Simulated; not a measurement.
Co, sextet (another spin typed on purpose, not shown lowest).

Here is a job for the program.
Input:
```yaml
crystal:
  periodic: [false, false, false]
  atoms:
    - {symbol: Co, position_ang: [0.00000000, 0.00000000, 0.00000000]}
basis:
  gaussian:
    orbitals: pcseg-1.json
hamiltonian:
  xc: {name: SVWN5}
magnetization: {spin_polarized: false, initial_magnetization: 5}
```
The basis file holds pcseg-1 in the JSON format of the Basis Set Exchange.

**Question.** What does this run give for the total energy and the number of basis functions?

**Answer.** 
The total energy comes out as -1379.822848 Ha and the number of basis functions comes out as 31.
